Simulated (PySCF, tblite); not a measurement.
Isomers of C5H13OPSi2. Calculated harmonic vibrations of the isolated species, GFN2-xTB (tblite), most abundant isotopes, no scaling. Errors from tens to a few hundred cm⁻¹ against measured bands are possible. Modes of hydrogen on phosphorus and silicon can be 10 to 20 % off. One conformer each.

Electronic energies: PBE0/pcSseg-1 single points on the GFN2-xTB geometries (PySCF, gas phase).

```csv
SMILES,"electronic energy, lowest = 0 (kJ/mol)"
C=C(C[SiH3])[Si@@]1(P)CCO1,43.6
C#C[SiH2][Si@@H](P)OC(C)C,100.6
C#CCC[Si@@]([SiH3])(P)OC,141.5
C[Si@@](O)([SiH2]P)C1=CCC1,0.0
```

Q: How do GFN2-xTB zero-point energies change the relative energies?

A: 
```tsv
SMILES	ZPE (kJ/mol)	of it from modes above 1550 cm⁻¹	electronic (kJ/mol)	with ZPE, lowest = 0 (kJ/mol)	lowest mode (cm⁻¹)	rings
C[Si@@](O)([SiH2]P)C1=CCC1	421.9	230.2	0.0	0.0	3i	1
C=C(C[SiH3])[Si@@]1(P)CCO1	420.7	223.0	43.6	42.5	7i	1
C#C[SiH2][Si@@H](P)OC(C)C	414.9	225.9	100.6	93.7	7	0
C#CCC[Si@@]([SiH3])(P)OC	412.2	226.1	141.5	131.9	24	0
```

The zero-point energies span 9.7 kJ/mol, from `C#CCC[Si@@]([SiH3])(P)OC` to `C[Si@@](O)([SiH2]P)C1=CCC1`. Slightly imaginary modes are left out of the zero-point energy: `C[Si@@](O)([SiH2]P)C1=CCC1` 3.4i cm⁻¹ and `C=C(C[SiH3])[Si@@]1(P)CCO1` 7.1i cm⁻¹. The order is unchanged.

Q: And how do the electronic energies of GFN2-xTB itself compare?

A: `C[Si@@](O)([SiH2]P)C1=CCC1` 7.9; `C=C(C[SiH3])[Si@@]1(P)CCO1` 0.0; `C#C[SiH2][Si@@H](P)OC(C)C` 16.2; `C#CCC[Si@@]([SiH3])(P)OC` 60.3 kJ/mol, lowest = 0. Against the energies above, taken from the same isomer `C[Si@@](O)([SiH2]P)C1=CCC1`, the largest difference is 92.3 kJ/mol.

Wall-clock times with 22 atoms in the input: PBE0/pcSseg-1 NMR shielding in PySCF (4 runs), 98 s to 3.6 min each. They ran on one thread of Intel Xeon Platinum 8259CL or Intel Xeon at 2.5 GHz. The times give a sense of scale. The hosts were shared with other jobs, which can slow a run.
